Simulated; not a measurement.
Rn, configuration [Rn]. Calculated with a radial shooting solver on a logarithmic mesh with Libxc functionals: Dirac Kohn-Sham, PBE, spin-unpolarised, spherical densities, finite nucleus; Fermi nuclear charge, rms radius 5.6915 fm.

Unscreened Slater integrals over Kohn-Sham orbitals (eV). Large and small components are both included.

integral           value
F0(6p3/2,6p3/2)   9.4829
F2(6p3/2,6p3/2)   5.0597
F0(6p3/2,6p1/2)   10.142
G2(6p3/2,6p1/2)   5.1926
F0(6p3/2,6s1/2)   10.803
G1(6p3/2,6s1/2)   6.1447
F0(6p3/2,5d5/2)   11.891
F2(6p3/2,5d5/2)   3.4919
G1(6p3/2,5d5/2)   1.0987
G3(6p3/2,5d5/2)  0.98991
F0(6p1/2,6p1/2)   10.999
F0(6p1/2,6s1/2)   11.898
G1(6p1/2,6s1/2)   7.9135
F0(6p1/2,5d5/2)   13.508
G3(6p1/2,5d5/2)   1.6311
F0(6s1/2,6s1/2)   13.108
F0(6s1/2,5d5/2)   15.550
G2(6s1/2,5d5/2)   3.0156
F0(5d5/2,5d5/2)   22.435
F2(5d5/2,5d5/2)   11.827
F4(5d5/2,5d5/2)   7.9744

The run behind this took 0.13 s of wall time on one thread (processor not recorded).
